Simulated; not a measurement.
The numbers below are computed, except where a source is named.
Q: The rutherfordium ion Rf+, 103 electrons, occupied as [Rn] 5f12 6d3 7s2 (not the ground configuration). Code: a radial shooting solver on a logarithmic mesh with Libxc functionals. Model: scalar-relativistic Kohn-Sham, LDA (Slater exchange, Perdew-Wang correlation), spin-polarised, spherical densities, point nucleus; open shells are filled with parallel spins first (spin-orbit coupling, left out, can overturn this in heavy ions). Some entries of the table are withheld. Estimate them.

orbital  occ.  eigenvalue (eV)  <r> (bohr)  <r^2> (bohr^2)
1s down     1        -158222.8     0.01119       0.0001799
1s up       1        -158222.8     0.01119       0.0001799
2s up       1        -31110.62     0.04699        0.002646
2s down     1        -31110.53     0.04699        0.002646
2p up       3        -24425.87     0.04578        0.002578
2p down     3        -24425.78     0.04578        0.002578
3s up       1        -8167.277      0.1219         0.01707
3s down     1        -8166.878      0.1219         0.01707
3p up       3        -6364.358      0.1295         0.01951
3p down     3        -6363.932      0.1295         0.01951
3d up       5        -5111.963      0.1187         0.01646
3d down     5        -5111.589      0.1187         0.01646
4s up       1        -2241.805      0.2611         0.07693
4s down     1        -2241.475      0.2611         0.07693
4p up       3        -1657.310      0.2878         0.09400
4p down     3        -1657.001      0.2878         0.09399
4d up       5        -1180.349      0.2971          0.1014
4d down     5        -1180.005      0.2971          0.1014
4f up       7        -710.4390      0.2851         0.09409
4f down     7        -709.9929      0.2851         0.09406
5s up       1        -549.4295      0.5235          0.3064
5s down     1        -548.2434      0.5232          0.3061
5p up       3        -358.9511      0.5985          0.4020
5p down     3        -357.5549      0.5982          0.4016
5d up       5        -191.4317      0.6844          0.5312
5d down     5        -189.9155      0.6840          0.5306
6s up       1         -95.7099       1.116           1.390
6s down     1         -94.0141       1.115           1.386
6p up       3         -48.8331       1.403             (1)
6p down     3         -46.9819       1.401             (2)
5f up       7         -37.5438      0.8995             (3)
5f down     5         -35.8878      0.8978             (4)
7s up       1         -14.5969         (5)           8.861
7s down     1         -13.2623         (6)           9.447
6d up       3         -12.9078       2.159           5.401
6d down     0         -11.1663       2.222           5.777

A: 
(1) 6p up <r^2> (bohr^2): 2.210
(2) 6p down <r^2> (bohr^2): 2.205
(3) 5f up <r^2> (bohr^2): 0.9596
(4) 5f down <r^2> (bohr^2): 0.9556
(5) 7s up <r> (bohr): 2.814
(6) 7s down <r> (bohr): 2.902

Time and hardware: the calculation behind this took 0.37 s of wall time on one thread (processor not recorded).
